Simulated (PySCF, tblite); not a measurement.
Isomers of C5H13FSi3. Method: GFN2-xTB as coded in tblite; computed harmonic values from a numerical Hessian at the method's own geometry, unscaled. Errors from tens to a few hundred cm⁻¹ against measured bands are possible. Modes of hydrogen on silicon can be 10 to 20 % off. One conformer each.

Electronic energies: PBE0/pcSseg-1 single points on the GFN2-xTB geometries (PySCF, gas phase).

```csv
SMILES,"electronic energy, lowest = 0 (kJ/mol)"
C[SiH2]C1=CC[SiH2][C@H]1[SiH2]F,0.0
C[SiH2]C1=CC[SiH2][SiH2][C@@H]1F,185.8
F[C@@H]1[SiH2]C=C[SiH2][C@@H]1C[SiH3],231.7
C#C[C@H](C)C[SiH2][SiH2][SiH2]F,207.3
```

Problem. How do GFN2-xTB zero-point energies change the relative energies?

Solution. 
```csv
SMILES,ZPE (kJ/mol),of it from modes above 1550 cm⁻¹,electronic (kJ/mol),"with ZPE, lowest = 0 (kJ/mol)",lowest mode (cm⁻¹),rings
C[SiH2]C1=CC[SiH2][C@H]1[SiH2]F,406.3,216.4,0.0,0.0,31,1
C[SiH2]C1=CC[SiH2][SiH2][C@@H]1F,406.0,215.0,185.8,185.6,50,1
C#C[C@H](C)C[SiH2][SiH2][SiH2]F,401.6,220.1,207.3,202.6,14,0
F[C@@H]1[SiH2]C=C[SiH2][C@@H]1C[SiH3],400.8,209.4,231.7,226.2,28,1
```

The zero-point energies span 5.5 kJ/mol, from `F[C@@H]1[SiH2]C=C[SiH2][C@@H]1C[SiH3]` to `C[SiH2]C1=CC[SiH2][C@H]1[SiH2]F`. The order is unchanged.

Problem. And how do the electronic energies of GFN2-xTB itself compare?

Solution. `C[SiH2]C1=CC[SiH2][C@H]1[SiH2]F` 0.0; `C[SiH2]C1=CC[SiH2][SiH2][C@@H]1F` 199.6; `C#C[C@H](C)C[SiH2][SiH2][SiH2]F` 150.0; `F[C@@H]1[SiH2]C=C[SiH2][C@@H]1C[SiH3]` 207.4 kJ/mol, lowest = 0. Against the energies above, taken from the same isomer `C[SiH2]C1=CC[SiH2][C@H]1[SiH2]F`, the largest difference is 57.3 kJ/mol.

Problem. What do entropy and thermal enthalpy add at 298.15 K and 1 bar (rigid rotor, harmonic oscillator, one conformer each)?

Solution. 
```tsv
SMILES	point group	symmetry number	S (J/(mol K))	H − H(0) (kJ/mol)	ZPE + H − H(0) − TS (kJ/mol)
C[SiH2]C1=CC[SiH2][C@H]1[SiH2]F	C1	1	487.9	37.90	298.7
C[SiH2]C1=CC[SiH2][SiH2][C@@H]1F	C1	1	468.9	37.22	303.4
F[C@@H]1[SiH2]C=C[SiH2][C@@H]1C[SiH3]	C1	1	472.0	36.45	296.5
```

Not tabulated: `C#C[C@H](C)C[SiH2][SiH2][SiH2]F` (lowest mode only 14 cm⁻¹).

Wall-clock times with 22 atoms in the input: PBE0/pcSseg-1 NMR shielding in PySCF (4 runs), 67 s to 1.7 min each. They ran on one thread of various Arm Neoverse and Intel Xeon processors. The times give a sense of scale. The hosts were shared with other jobs, which can slow a run.
